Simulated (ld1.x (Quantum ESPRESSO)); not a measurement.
A failed generation for Cm

Input:

```
&input
   title='Cm', zed=96., rel=1, dft='PBESOL', iswitch=3,
   config='[Rn] 5f7 6d1 7s2 7p0',
   nld=4, rlderiv=5.00, eminld=-6.0, emaxld=5.0, deld=0.02
 /
 &inputp
   pseudotype=3, lpaw=.true., tm=.true., lloc=-1, rcloc=4.62,
   nlcc=.true.,
   which_augfun='BESSEL', rmatch_augfun=0.75,
   file_pseudopw='Cm.UPF', file_wfcaegen='ae.wfc', file_wfcncgen='nc.wfc', file_beta='beta', file_chi='chi', file_wfcusgen='us.wfc'
 /
8
6S  1  0   2.00   0.00  1.70  2.00  0.0
7S  2  0   2.00   0.00  1.70  2.00  0.0
6P  2  1   6.00   0.00  2.40  2.85  0.0
7P  3  1   0.00   0.00  2.40  2.85  0.0
6D  3  2   1.00   0.00  3.00  4.10  0.0
6D  3  2   0.00   4.40  3.00  4.10  0.0
5F  4  3   7.00   0.00  0.90  1.25  0.0
5F  4  3   0.00  -0.05  0.90  1.25  0.0
 &test
   configts(1)='5f7 6s2 6p6 6d1 7s2 7p0'
 /
```

```bash
ld1.x < Cm.in > Cm.out
```

End of the output:

```
       Zero norm: self consistency problem; state:  5 (l=  0, j=0.0)
       Zero norm: self consistency problem; state:  1 (l=  3, j=0.0)
       Zero norm: self consistency problem; state:  3 (l=  1, j=0.0)

     [... 2 repeated lines left out ...]
       (This warning will only be printed once per wavefunction)

       Zero norm: self consistency problem; state:  4 (l=  2, j=0.0)
       Zero norm: self consistency problem; state:  5 (l=  0, j=0.0)

 %%%%%%%%%%%%%%%%%%%%%%%%%%%%%%%%%%%%%%%%%%%%%%%%%%%%%%%%%%%%%%%%%%%%%%%%%%%%%%
     Error in routine new_paw_hamiltonian (1):
     negative rho
 %%%%%%%%%%%%%%%%%%%%%%%%%%%%%%%%%%%%%%%%%%%%%%%%%%%%%%%%%%%%%%%%%%%%%%%%%%%%%%

     stopping ...
```

Problem. Why did it fail, and what change makes it run?

Solution. The run stopped because the pseudo-density turned negative during the self-consistent test, most likely because a state had been found with a wrong node count and its wave set to zero before. A run that differs only in the following succeeds: local potential all-electron potential smoothed inside 3.15 bohr (lloc = -1). The answer isn't unique; the calculation gave this one.

Timing: of two timed runs behind this (1 unconverged or failed), the shorter lasted 0.73 s of wall time and the longer 1.8 s, on one thread (processor not recorded). The version of Quantum ESPRESSO was 7.5.
